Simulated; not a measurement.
**Molecular dynamics of H$_{10}$CO$_{5}$**

Input file:

```yaml
accuracy: low
crystal:
  lattice:
    - [5.656653, 0.0, 0.0]
    - [0.0, 5.656653, 0.0]
    - [0.0, 0.0, 5.656653]
  atoms:
    - { symbol: O, position: [0.83495634, 0.1255845, 0.47814754] }
    - { symbol: H, position: [0.99068979, 0.0839573, 0.44057539] }
    - { symbol: H, position: [0.70459014, 0.12444307, 0.38497241] }
    - { symbol: O, position: [0.79887023, 0.41742185, 0.84292828] }
    - { symbol: H, position: [0.87413594, 0.42925019, 0.69528664] }
    - { symbol: H, position: [0.69474332, 0.56791229, 0.82729025] }
    - { symbol: O, position: [0.50367601, 0.13279825, 0.16872412] }
    - { symbol: H, position: [0.43848477, 0.3100561, 0.17685569] }
    - { symbol: H, position: [0.58244571, 0.13800163, 0.02381285] }
    - { symbol: O, position: [0.08656683, 0.50937157, 0.40374297] }
    - { symbol: H, position: [0.12440531, 0.45595607, 0.55229498] }
    - { symbol: H, position: [-0.05610279, 0.41752285, 0.38124974] }
    - { symbol: O, position: [0.37770432, 0.73988242, 0.80047773] }
    - { symbol: C, position: [0.41489489, 0.83754696, 0.60675482] }
    - { symbol: H, position: [0.36095217, 1.05170415, 0.61140647] }
    - { symbol: H, position: [0.52771972, 0.75346642, 0.45305001] }
basis:
  ecutwfc: 420.0
kpoints:
  mp_grid: { grid: [1, 1, 1] }
hamiltonian:
  xc: pbe
scf:
  occupations: { method: fermi_dirac, width: 0.02 }
  lower_state_search: "off"
md:
  timestep: 3.0
  n_steps: 200
  ensemble: nve
  temperature: 1500.0
  initial_velocities: maxwell_boltzmann
  seed: 920697
```

Command:

```bash
$ dft run input.yaml --threads 1 --pin off --max-ram 3072MiB --backend cpu --events-out ev --progress --plain --runs-dir out
```

It goes on from the last frame of an earlier run, with new velocities.

Output, in part (step lines):

```
md step     0: t =     0.00 fs  T =  1500.0 K  F+E_penalty+E_count = -3244.98446744 eV  E_kin = 2.908350 eV  conserved = -3242.07611746 eV  (9 SCF iters)
md step     1: t =     3.00 fs  T =  2708.1 K  F+E_penalty+E_count = -3243.61823261 eV  E_kin = 5.250715 eV  conserved = -3238.36751799 eV  (10 SCF iters)
md step     2: t =     6.00 fs  T =  7868.1 K  F+E_penalty+E_count = -3239.79726399 eV  E_kin = 15.255383 eV  conserved = -3224.54188132 eV  (12 SCF iters)
md step     3: t =     9.00 fs  T =  7723.7 K  F+E_penalty+E_count = -3238.25456566 eV  E_kin = 14.975466 eV  conserved = -3223.27909986 eV  (32 SCF iters)
md step     4: t =    12.00 fs  T =  8074.0 K  F+E_penalty+E_count = -3234.06985288 eV  E_kin = 15.654588 eV  conserved = -3218.41526445 eV  (22 SCF iters)
md step     5: t =    15.00 fs  T = 13366.4 K  F+E_penalty+E_count = -3234.29047583 eV  E_kin = 25.916029 eV  conserved = -3208.37444670 eV  (23 SCF iters)
md step     6: t =    18.00 fs  T = 24462.3 K  F+E_penalty+E_count = -3221.26224662 eV  E_kin = 47.430022 eV  conserved = -3173.83222471 eV  (15 SCF iters)
md step     7: t =    21.00 fs  T = 768051.5 K  F+E_penalty+E_count = -3180.04347875 eV  E_kin = 1489.174976 eV  conserved = -1690.86850250 eV  (24 SCF iters)
md step     8: t =    24.00 fs  T = 3572049.6 K  F+E_penalty+E_count = -3170.41445162 eV  E_kin = 6925.846977 eV  conserved = 3755.43252542 eV  (42 SCF iters)
md step     9: t =    27.00 fs  T = 5826857.1 K  F+E_penalty+E_count = -3189.10408867 eV  E_kin = 11297.693098 eV  conserved = 8108.58900955 eV  (28 SCF iters)
md step    10: t =    30.00 fs  T = 6082212.8 K  F+E_penalty+E_count = -3194.23755019 eV  E_kin = 11792.802325 eV  conserved = 8598.56477450 eV  (24 SCF iters)
md step    11: t =    33.00 fs  T = 6628707.4 K  F+E_penalty+E_count = -3126.40950256 eV  E_kin = 12852.400576 eV  conserved = 9725.99107314 eV  (20 SCF iters)
md step    12: t =    36.00 fs  T = 7300342.0 K  F+E_penalty+E_count = -3214.99534367 eV  E_kin = 14154.633030 eV  conserved = 10939.63768662 eV  (25 SCF iters)
md step    13: t =    39.00 fs  T = 7340581.5 K  F+E_penalty+E_count = -3206.12753333 eV  E_kin = 14232.653346 eV  conserved = 11026.52581264 eV  (23 SCF iters)
md step    14: t =    42.00 fs  T = 7399505.6 K  F+E_penalty+E_count = -3208.78279886 eV  E_kin = 14346.901261 eV  conserved = 11138.11846250 eV  (36 SCF iters)
md step    15: t =    45.00 fs  T = 7471743.6 K  F+E_penalty+E_count = -3206.84727923 eV  E_kin = 14486.963519 eV  conserved = 11280.11624025 eV  (26 SCF iters)
md step    16: t =    48.00 fs  T = 7482236.5 K  F+E_penalty+E_count = -3212.15165735 eV  E_kin = 14507.308248 eV  conserved = 11295.15659052 eV  (27 SCF iters)
md step    17: t =    51.00 fs  T = 7683596.1 K  F+E_penalty+E_count = -3210.93495514 eV  E_kin = 14897.724324 eV  conserved = 11686.78936920 eV  (25 SCF iters)
md step    18: t =    54.00 fs  T = 7960918.7 K  F+E_penalty+E_count = -3203.21915115 eV  E_kin = 15435.425152 eV  conserved = 12232.20600035 eV  (21 SCF iters)
md step    19: t =    57.00 fs  T = 7999075.1 K  F+E_penalty+E_count = -3194.79593342 eV  E_kin = 15509.406550 eV  conserved = 12314.61061686 eV  (31 SCF iters)
md step    20: t =    60.00 fs  T = 8057006.6 K  F+E_penalty+E_count = -3214.14927230 eV  E_kin = 15621.729885 eV  conserved = 12407.58061269 eV  (23 SCF iters)
md step    21: t =    63.00 fs  T = 9080339.8 K  F+E_penalty+E_count = -3170.53456421 eV  E_kin = 17605.870756 eV  conserved = 14435.33619183 eV  (26 SCF iters)
md step    22: t =    66.00 fs  T = 11401585.3 K  F+E_penalty+E_count = -3209.48409251 eV  E_kin = 22106.533505 eV  conserved = 18897.04941251 eV  (38 SCF iters)
md step    23: t =    69.00 fs  T = 11441764.6 K  F+E_penalty+E_count = -3204.98918392 eV  E_kin = 22184.437295 eV  conserved = 18979.44811058 eV  (38 SCF iters)
md step    24: t =    72.00 fs  T = 15956983.0 K  F+E_penalty+E_count = -3117.62937700 eV  E_kin = 30938.994137 eV  conserved = 27821.36476040 eV  (22 SCF iters)
md step    25: t =    75.00 fs  T = 25040314.1 K  F+E_penalty+E_count = -3213.84056390 eV  E_kin = 48550.664683 eV  conserved = 45336.82411956 eV  (23 SCF iters)
md step    26: t =    78.00 fs  T = 25218905.7 K  F+E_penalty+E_count = -3186.74743348 eV  E_kin = 48896.935933 eV  conserved = 45710.18849987 eV  (26 SCF iters)
md step    27: t =    81.00 fs  T = 25563644.7 K  F+E_penalty+E_count = -3170.89595834 eV  E_kin = 49565.350226 eV  conserved = 46394.45426757 eV  (30 SCF iters)
md step    28: t =    84.00 fs  T = 26098977.5 K  F+E_penalty+E_count = -3141.50030073 eV  E_kin = 50603.306980 eV  conserved = 47461.80667939 eV  (19 SCF iters)
md step    29: t =    87.00 fs  T = 26226287.9 K  F+E_penalty+E_count = -3212.82108316 eV  E_kin = 50850.149249 eV  conserved = 47637.32816578 eV  (27 SCF iters)
md step    30: t =    90.00 fs  T = 26212605.0 K  F+E_penalty+E_count = -3215.13529577 eV  E_kin = 50823.619496 eV  conserved = 47608.48420061 eV  (21 SCF iters)
md step    31: t =    93.00 fs  T = 29462899.5 K  F+E_penalty+E_count = -3076.65761060 eV  E_kin = 57125.615318 eV  conserved = 54048.95770739 eV  (23 SCF iters)
md step    32: t =    96.00 fs  T = 37552539.5 K  F+E_penalty+E_count = -3218.08412231 eV  E_kin = 72810.618318 eV  conserved = 69592.53419559 eV  (18 SCF iters)
md step    33: t =    99.00 fs  T = 37641088.1 K  F+E_penalty+E_count = -3202.66324467 eV  E_kin = 72982.305071 eV  conserved = 69779.64182646 eV  (25 SCF iters)
md step    34: t =   102.00 fs  T = 37743567.0 K  F+E_penalty+E_count = -3204.80276392 eV  E_kin = 73181.001451 eV  conserved = 69976.19868721 eV  (49 SCF iters)
md step    35: t =   105.00 fs  T = 37771529.7 K  F+E_penalty+E_count = -3211.44764076 eV  E_kin = 73235.218355 eV  conserved = 70023.77071446 eV  (26 SCF iters)
md step    36: t =   108.00 fs  T = 37716426.4 K  F+E_penalty+E_count = -3218.80525339 eV  E_kin = 73128.378523 eV  conserved = 69909.57326958 eV  (25 SCF iters)
md step    37: t =   111.00 fs  T = 40886245.4 K  F+E_penalty+E_count = -3143.07455898 eV  E_kin = 79274.340463 eV  conserved = 76131.26590442 eV  (21 SCF iters)
md step    38: t =   114.00 fs  T = 46496572.6 K  F+E_penalty+E_count = -3218.74936988 eV  E_kin = 90152.203796 eV  conserved = 86933.45442570 eV  (26 SCF iters)
md step    39: t =   117.00 fs  T = 46546232.1 K  F+E_penalty+E_count = -3213.62519418 eV  E_kin = 90248.488588 eV  conserved = 87034.86339342 eV  (26 SCF iters)
md step    40: t =   120.00 fs  T = 46539045.8 K  F+E_penalty+E_count = -3209.55332524 eV  E_kin = 90234.555176 eV  conserved = 87025.00185068 eV  (28 SCF iters)
md step    41: t =   123.00 fs  T = 203046234.3 K  F+E_penalty+E_count = -2735.06000489 eV  E_kin = 393686.340473 eV  conserved = 390951.28046817 eV  (31 SCF iters)
md step    42: t =   126.00 fs  T = 668897553.9 K  F+E_penalty+E_count = -3211.81634922 eV  E_kin = 1296925.456594 eV  conserved = 1293713.64024465 eV  (51 SCF iters)
md step    43: t =   129.00 fs  T = 668551663.1 K  F+E_penalty+E_count = -3192.13507834 eV  E_kin = 1296254.808871 eV  conserved = 1293062.67379278 eV  (23 SCF iters)
md step    44: t =   132.00 fs  T = 717093188.1 K  F+E_penalty+E_count = -2823.50806081 eV  E_kin = 1390371.970920 eV  conserved = 1387548.46285901 eV  (18 SCF iters)
md step    45: t =   135.00 fs  T = 880043391.1 K  F+E_penalty+E_count = -3215.29260967 eV  E_kin = 1706316.116850 eV  conserved = 1703100.82424080 eV  (35 SCF iters)
md step    46: t =   138.00 fs  T = 885426170.5 K  F+E_penalty+E_count = -3174.29323065 eV  E_kin = 1716752.787740 eV  conserved = 1713578.49450928 eV  (29 SCF iters)
md step    47: t =   141.00 fs  T = 890115249.8 K  F+E_penalty+E_count = -3217.41424824 eV  E_kin = 1725844.443579 eV  conserved = 1722627.02933029 eV  (26 SCF iters)
md step    48: t =   144.00 fs  T = 890199118.0 K  F+E_penalty+E_count = -3158.43637849 eV  E_kin = 1726007.055546 eV  conserved = 1722848.61916797 eV  (30 SCF iters)
```

The calculation hadn't finished when its time ran out. The conserved energy changed by up to 1.1e+08 meV per atom, so the integration failed: the time step of 3 fs is too long for the fastest motions that this run met, and the later frames carry no physical meaning.

Mean squared displacements from the first frame to the last, about the centre of mass: O 21853.36 Å², H 1975432.64 Å², C 2007.56 Å².

Last frame:

```xyz
16
Lattice="5.6567 0.0000 0.0000 0.0000 5.6567 0.0000 0.0000 0.0000 5.6567" Properties=species:S:1:pos:R:3
O 29.449 92.397 175.511
H 496.864 744.918 -2998.526
H -906.144 442.303 -1228.769
O 31.666 -0.285 2.155
H -43.054 -1052.788 447.110
H -95.945 88.265 -177.286
O 73.062 42.643 -112.427
H -9.987 487.644 -156.181
H -796.035 -1903.786 606.741
O 14.568 -68.626 207.797
H -122.335 -94.128 207.722
H -38.105 -234.363 -81.131
O 10.467 36.436 -33.408
C 5.638 -39.808 6.953
H -803.627 588.401 -186.440
H 15.382 33.767 -10.987
```

The run took 26 min on 1 thread of Arm Neoverse V2, on a shared host, peak memory 0.33 GiB.
